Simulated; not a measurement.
The cation of `BN=CO` at the neutral geometry.

```yaml
crystal:
  periodic: [false, false, false]
  atoms:
    - {symbol: B, position_ang: [-0.582237, 1.273247, -0.641977]}
    - {symbol: N, position_ang: [0.112429, 0.256233, -0.061743]}
    - {symbol: C, position_ang: [0.775945, -0.644229, 0.468087]}
    - {symbol: O, position_ang: [0.331219, -1.883697, 0.736975]}
    - {symbol: H, position_ang: [-0.565286, 1.387344, -1.835195]}
    - {symbol: H, position_ang: [-1.205321, 2.026739, 0.051633]}
    - {symbol: H, position_ang: [1.813556, -0.530503, 0.781371]}
    - {symbol: H, position_ang: [-0.588104, -1.942333, 0.445148]}
basis:
  gaussian: {orbitals: def2-QZVPP}
total_charge: 1
magnetization: {spin_polarized: true, initial_magnetization: 1}
correlation: {method: mp2}
scf: {omitted_lower_state_checks: [cluster_reference]}
```

```sh
$ dft run in.yaml --threads 2 --pin off --events-out ev --progress --plain --max-ram 4352MiB
```

It prints (some lines left out):

```
Functional definition: HF
2121 factors; integrals over basis functions are off by at most 9.8e-4 eV
mean field evaluation 1: about -5269.1259 eV, gradient 4.3e1 eV
mean field evaluation 2: about -5269.1268 eV, gradient 4.3e1 eV
mean field evaluation 4: about -5276.8105 eV, gradient 3.4e0 eV
mean field evaluation 8: about -5277.2319 eV, gradient 1.2e0 eV
mean field evaluation 16: about -5277.3577 eV, gradient 3.4e-1 eV
mean field evaluation 32: about -5277.3570 eV, gradient 2.4e0 eV
mean field evaluation 64: about -5277.3630 eV, gradient 3.1e-2 eV
mean field -5277.62647921 eV, -193.9491958072 hartree, gradient 2.3e-6 eV, S^2 0.780351; 5 other end points of the search recorded, 0 dependent functions left out
4 core orbitals not correlated: weight in the atoms' cores, before any rotation towards them, 1.000 or more for the frozen orbitals, at most 0.000 for the correlated occupied ones
reference -5277.62647921 eV, -193.9491958072 hartree; 11, 10 occupied and 333, 334 virtual orbitals, 2121 factors
second order -18.49660329 eV of doubles, -0.00000000 eV of singles
Total energy: -5296.12308250 eV, -194.6289334406 hartree
Checks for a lower state left out: cluster_reference
```

It took 2.2 min on 2 threads of an Arm Neoverse N1 on a shared host, with 1.4 GiB of host memory at the peak.
